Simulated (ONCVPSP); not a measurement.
# terbium: ONCV pseudisation with PBE, scalar-relativistic reference atom.

The input file (ONCVPSP 4.0.1):

```
# ATOM AND REFERENCE CONFIGURATION
# atsym  z   nc   nv     iexc    psfile
  Tb 65.00   10    4        4      upf
#
#   n    l    f
    1    0    2.00
    2    0    2.00
    2    1    6.00
    3    0    2.00
    3    1    6.00
    3    2   10.00
    4    0    2.00
    4    1    6.00
    4    2   10.00
    4    3    8.00
    5    0    2.00
    5    1    6.00
    5    2    1.00
    6    0    2.00
#
# PSEUDOPOTENTIAL AND OPTIMIZATION
# lmax
    2
#
#   l,   rc,      ep,       ncon, nbas, qcut
    0    1.85    0.00    3    6    7.20
    1    2.20    0.00    3    7    5.10
    2    2.65    0.00    4    8    6.30
#
# LOCAL POTENTIAL
# lloc, lpopt,  rc(5),   dvloc0
    4    5    1.45   -1.00
#
# VANDERBILT-KLEINMAN-BYLANDER PROJECTORs
# l, nproj, debl
    0    2    2.50
    1    2    2.80
    2    2    2.60
#
# MODEL CORE CHARGE
# icmod, fcfact, rcfact
    3    4.50    1.45
#
# LOG DERIVATIVE ANALYSIS
# epsh1, epsh2, depsh
   -3.00    5.00    0.02
#
# OUTPUT GRID
# rlmax, drl
    6.00    0.01
#
# TEST CONFIGURATIONS
# ncnf
    4
# nvcnf
#   n    l    f
    4
    5    0    2.00
    5    1    6.00
    5    2    1.00
    6    0    1.00
#
    4
    5    0    2.00
    5    1    6.00
    5    2    1.00
    6    0    0.00
#
    4
    5    0    2.00
    5    1    6.00
    5    2    0.00
    6    0    0.00
#
    4
    5    0    2.00
    5    1    6.00
    5    2    1.50
    6    0    1.50
#
```

Command:

```bash
oncvpsp.x < Tb.dat > Tb.out
```

Resulting log (shortened: citation, most of the input echo, consistency checks and plot data are left out):

```
ONCVPSP  (Optimized Norm-Conservinng Vanderbilt PSeudopotential)
scalar-relativistic version 4.0.1

#   n    l    f        energy (Ha)
    1    0    2.00    -1.9061389E+03
    2    0    2.00    -3.1618985E+02
    2    1    6.00    -2.8096581E+02
    3    0    2.00    -7.0356182E+01
    3    1    6.00    -5.9495645E+01
    3    2   10.00    -4.5352339E+01
    4    0    2.00    -1.4148191E+01
    4    1    6.00    -1.0568174E+01
    4    2   10.00    -5.6550368E+00
    4    3    8.00    -3.2962952E-01
    5    0    2.00    -1.8842955E+00
    5    1    6.00    -1.0249071E+00
    5    2    1.00    -8.9064890E-02
    6    0    2.00    -1.5414008E-01

Reference configufation results
  iterations    33
  all-electron total energy (Ha)   -1.17087901D+04

Begin loop to  construct optimized pseudo wave functions
and semi-local pseudopoentials for all angular momenta

Calculating optimized projector #   1

 for l=   0

    Fraction of norm inside rc  0.892240
    Optimizing pswf for qcut=   7.19 a_B^-1,  ecut=  25.86 Ha
    Residual kinetic energy error=  1.41D-06 Ha

    Energy error per electron        Cutoff
         Ha          eV             Ha
         0.01000     0.27211       13.76
         0.00100     0.02721       17.74
         0.00010     0.00272       20.89
         0.00001     0.00027       23.45

Calculating optimized projector #   2

 for l=   0

    Fraction of norm inside rc  0.042096
    Optimizing pswf for qcut=   7.19 a_B^-1,  ecut=  25.86 Ha
    Residual kinetic energy error=  1.94D-07 Ha

    Energy error per electron        Cutoff
         Ha          eV             Ha
         0.01000     0.27211       10.20
         0.00100     0.02721       15.16
         0.00010     0.00272       18.86
         0.00001     0.00027       21.89

   Wellstate for l =  1  n =  7
     eigenvalue =   1.7751
     asymptotic potential =   2.2751
     half-point radius =  3.7782

Calculating optimized projector #   1

 for l=   1

    Fraction of norm inside rc  0.889625
    Optimizing pswf for qcut=   5.10 a_B^-1,  ecut=  13.00 Ha
    Residual kinetic energy error=  1.96D-06 Ha

    Energy error per electron        Cutoff
         Ha          eV             Ha
         0.01000     0.27211        5.72
         0.00100     0.02721        7.42
         0.00010     0.00272        8.77
         0.00001     0.00027       10.06

Calculating optimized projector #   2

 for l=   1

    Fraction of norm inside rc  0.178577
    Optimizing pswf for qcut=   5.10 a_B^-1,  ecut=  13.00 Ha
    Residual kinetic energy error=  6.11D-05 Ha

    Energy error per electron        Cutoff
         Ha          eV             Ha
         0.01000     0.27211        5.85
         0.00100     0.02721        7.05
         0.00010     0.00272        9.32
         0.00001     0.00027       42.30

   Wellstate for l =  2  n =  8
     eigenvalue =   2.5109
     asymptotic potential =   3.0109
     half-point radius =  5.0663

Calculating optimized projector #   1

 for l=   2

    Fraction of norm inside rc  0.537220
    Optimizing pswf for qcut=   6.30 a_B^-1,  ecut=  19.83 Ha
    Residual kinetic energy error=  4.36D-09 Ha

    Energy error per electron        Cutoff
         Ha          eV             Ha
         0.01000     0.27211        6.46
         0.00100     0.02721        9.27
         0.00010     0.00272       11.87
         0.00001     0.00027       14.11

Calculating optimized projector #   2

 for l=   2

    Fraction of norm inside rc  0.180462
    Optimizing pswf for qcut=   6.30 a_B^-1,  ecut=  19.83 Ha
    Residual kinetic energy error=  4.16D-09 Ha

    Energy error per electron        Cutoff
         Ha          eV             Ha
         0.01000     0.27211        8.55
         0.00100     0.02721       11.05
         0.00010     0.00272       12.95
         0.00001     0.00027       14.66

Construct Vanderbilt / Kleinmman-Bylander projectors

B matrix Hermiticity error, ll=   0
   1   2    1.5073E-04

  Orthonormal projector coefficients  1.0321E+01  1.0783E+00

B matrix Hermiticity error, ll=   1
   1   2   -3.0997E-04

  Orthonormal projector coefficients  5.8717E+00  8.6611E-01

B matrix Hermiticity error, ll=   2
   1   2    1.0829E-04

  Orthonormal projector coefficients  4.0640E+00  4.8359E-01

Model core correction analysis
  based on d2Exc/dn_idn_j

d2excae - all-electron derivatives

   -2.645032D-02   -2.313647D-02   -8.192834D-03   -1.528111D-03
   -2.313643D-02   -2.348087D-02   -1.184121D-02   -2.629026D-03
   -8.192681D-03   -1.184112D-02   -1.757649D-02   -1.562102D-02
   -1.527793D-03   -2.628299D-03   -1.561702D-02   -2.519216D-02

d2excps - pseudofunction derivatives with no core correction

   -3.950335D-02   -3.201787D-02   -1.029472D-02   -2.448550D-03
   -3.201889D-02   -2.932079D-02   -1.341299D-02   -3.395840D-03
   -1.029474D-02   -1.341291D-02   -1.879496D-02   -1.616999D-02
   -2.448354D-03   -3.395067D-03   -1.616569D-02   -2.573731D-02

rms 2nd derivative error    4.881699E-03

rmatch, rhocmatch    1.1175    5.2508

Teter function model core charge with specified parameters

d2excps - pseudofunction derivatives with core correction

   -2.573878D-02   -2.211187D-02   -8.460248D-03   -1.614122D-03
   -2.211189D-02   -2.171287D-02   -1.177020D-02   -2.794606D-03
   -8.460100D-03   -1.177015D-02   -1.801520D-02   -1.595886D-02
   -1.613765D-03   -2.793798D-03   -1.595443D-02   -2.557613D-02

rms 2nd derivative error    6.384628E-04

Pseudoatom total energy  -38.153751

Diagnostic tests using Vanderbilt-Kleinman-Bylander pseudopotentials
  1 or more projectors used as specified by nproj input data

   l    rcore       rmatch      e in        delta e   norm test  slope test

   0   1.8581155   1.9145319  -1.8842955  -0.0000043   1.0001359   1.0001351
   0   1.8581155   1.9145319  -0.1541401   0.0000030   1.0000475   1.0000350

   1   2.2101113   2.2772150  -1.0249071   0.0000080   1.0000987   1.0001094
   1   2.2101113   2.2772150   1.7750929   0.0001116   1.0001701   1.0001701

   2   2.6604282   2.7412046  -0.0890649   0.0000002   1.0000209   1.0000226
   2   2.6604282   2.7412046   2.5109351   0.0000246   1.0001251   1.0001251

 Testing for bound ghosts
   n   l    E NL Schr. Eq   E Basis Diag.   E Cutoff

   1   0       -1.884300       -1.884288     37.08
   2   0       -0.154137       -0.085510     37.08

   2   1       -1.024899       -1.024903     45.80

   3   2       -0.089065       -0.086541     48.61

 Testing for highly-localized positive-energy ghosts
       l    <radius>/rc     E Basis Diag.   E Cutoff

       0        0.871978        3.518585     37.08  WARNING - GHOST(+)

Test configuration 0

   n   l     f        eae           eps        diff
   1   0  2.0000-1906.13887598
   2   0  2.0000 -316.18985362
   2   1  6.0000 -280.96581276
   3   0  2.0000  -70.35618238
   3   1  6.0000  -59.49564544
   3   2 10.0000  -45.35233908
   4   0  2.0000  -14.14819133
   4   1  6.0000  -10.56817405
   4   2 10.0000   -5.65503685
   4   3  8.0000   -0.32962952
   5   0  2.0000   -1.88429549   -1.88429981   -4.33D-06
   5   1  6.0000   -1.02490714   -1.02489915    7.99D-06
   5   2  1.0000   -0.08906489   -0.08906471    1.83D-07
   6   0  2.0000   -0.15414008   -0.15413704    3.04D-06

    Total energies and differences
      AE_ref= -1.17087901D+04  AE_tst= -1.17087901D+04  dif=  0.00D+00
      PS_ref= -3.81537510D+01  PS_tst= -3.81537510D+01  dif= -2.42D-13
      PSP excitation error=  2.42D-13

Test configuration 1

   n   l     f        eae           eps        diff
   1   0  2.0000-1906.37546752
   2   0  2.0000 -316.42526947
   2   1  6.0000 -281.20129875
   3   0  2.0000  -70.59125203
   3   1  6.0000  -59.73072375
   3   2 10.0000  -45.58740684
   4   0  2.0000  -14.38335707
   4   1  6.0000  -10.80335588
   4   2 10.0000   -5.89018950
   4   3  8.0000   -0.56462614
   5   0  2.0000   -2.11952201   -2.12073300   -1.21D-03
   5   1  6.0000   -1.25988912   -1.26084102   -9.52D-04
   5   2  1.0000   -0.30649046   -0.30665282   -1.62D-04
   6   0  1.0000   -0.34562874   -0.34538217    2.47D-04

    Total energies and differences
      AE_ref= -1.17087901D+04  AE_tst= -1.17085423D+04  dif=  2.48D-01
      PS_ref= -3.81537510D+01  PS_tst= -3.79059810D+01  dif=  2.48D-01
      PSP excitation error=  1.80D-05

Test configuration 2

   n   l     f        eae           eps        diff
   1   0  2.0000-1906.65453657
   2   0  2.0000 -316.70258389
   2   1  6.0000 -281.47873393
   3   0  2.0000  -70.86762818
   3   1  6.0000  -60.00711843
   3   2 10.0000  -45.86384516
   4   0  2.0000  -14.65994589
   4   1  6.0000  -11.08001136
   4   2 10.0000   -6.16687037
   4   3  8.0000   -0.84088100
   5   0  2.0000   -2.39595326   -2.39973143   -3.78D-03
   5   1  6.0000   -1.53451106   -1.53745673   -2.95D-03
   5   2  1.0000   -0.55789529   -0.55847522   -5.80D-04

    Total energies and differences
      AE_ref= -1.17087901D+04  AE_tst= -1.17080916D+04  dif=  6.99D-01
      PS_ref= -3.81537510D+01  PS_tst= -3.74557285D+01  dif=  6.98D-01
      PSP excitation error=  4.89D-04

Test configuration 3

psatom: WARNING lschvkbb convergence error n,l,iter=   3   2   4
ea(ii),et,emin,emax -9.709492E-02 -1.068044E-01 -1.068044E-01 -1.068044E-01
run_config: WARNING for fully non-local PS atom, stg. 1
 WARNING no output for configuration 4

Test configuration 4

   n   l     f        eae           eps        diff
   1   0  2.0000-1906.11292522
   2   0  2.0000 -316.16259565
   2   1  6.0000 -280.93858880
   3   0  2.0000  -70.32952338
   3   1  6.0000  -59.46898151
   3   2 10.0000  -45.32552859
   4   0  2.0000  -14.12132029
   4   1  6.0000  -10.54118688
   4   2 10.0000   -5.62779800
   4   3  8.0000   -0.30231302
   5   0  2.0000   -1.85640669   -1.85542123    9.85D-04
   5   1  6.0000   -0.99909427   -0.99833184    7.62D-04
   5   2  1.5000   -0.07394450   -0.07370047    2.44D-04
   6   0  1.5000   -0.14548973   -0.14545658    3.32D-05

    Total energies and differences
      AE_ref= -1.17087901D+04  AE_tst= -1.17087560D+04  dif=  3.42D-02
      PS_ref= -3.81537510D+01  PS_tst= -3.81194788D+01  dif=  3.43D-02
      PSP excitation error= -1.03D-04
```

The run took about 3.6 s on one core of a shared server CPU.
